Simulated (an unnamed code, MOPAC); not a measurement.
Molecule: C3H6O2, charge 0, multiplicity 1. SMILES: CCC(=O)O

Atoms: C1, C2, C3, O4, O5, H6, H7, H8, H9, H10, H11. Bonds: C1-C2, C1-H6, C1-H7, C1-H8, C2-C3, C2-H9, C2-H10, C3-O4, C3-O5, O5-H11.

Bond lengths (Å) and angles (degrees) optimised at MNDO with MOPAC; HF/3-21G with the unnamed code; HF/6-31G* with the unnamed code; MP2/6-31G* with the unnamed code, each started from the B3LYP-D3(BJ)/def2-TZVP structure (unnamed code) of the last column. A row stands for all coordinates that are equal there; 10 of 19 kinds are shown. 6-31G* holds six Cartesian d functions. No wavenumbers were computed at MNDO, MP2/6-31G*, so these may be saddle points.

| coordinate | MNDO | HF/3-21G | HF/6-31G* | MP2/6-31G* | B3LYP-D3(BJ)/def2-TZVP |
|---|---|---|---|---|---|
| C1-C2 | 1.531 | 1.531 | 1.523 | 1.522 | 1.521 |
| C1-H6 | 1.109 | 1.082 | 1.084 | 1.092 | 1.090 |
| C2-C3 | 1.530 | 1.501 | 1.507 | 1.506 | 1.507 |
| C2-H9 | 1.115 | 1.084 | 1.086 | 1.096 | 1.094 |
| C3-O4 | 1.230 | 1.202 | 1.188 | 1.219 | 1.203 |
| C3-O5 | 1.360 | 1.359 | 1.332 | 1.362 | 1.356 |
| O5-H11 | 0.949 | 0.969 | 0.952 | 0.979 | 0.970 |
| C1-C2-C3 | 115.7 | 111.4 | 113.1 | 112.4 | 113.2 |
| C2-C3-O4 | 128.1 | 126.9 | 126.0 | 126.2 | 126.2 |
| C2-C3-O5 | 113.7 | 110.9 | 111.7 | 111.2 | 111.5 |

Mean signed difference of all 10 bond lengths from B3LYP-D3(BJ)/def2-TZVP: MNDO 0.014 Å, HF/3-21G -0.004 Å, HF/6-31G* -0.009 Å, MP2/6-31G* 0.004 Å.
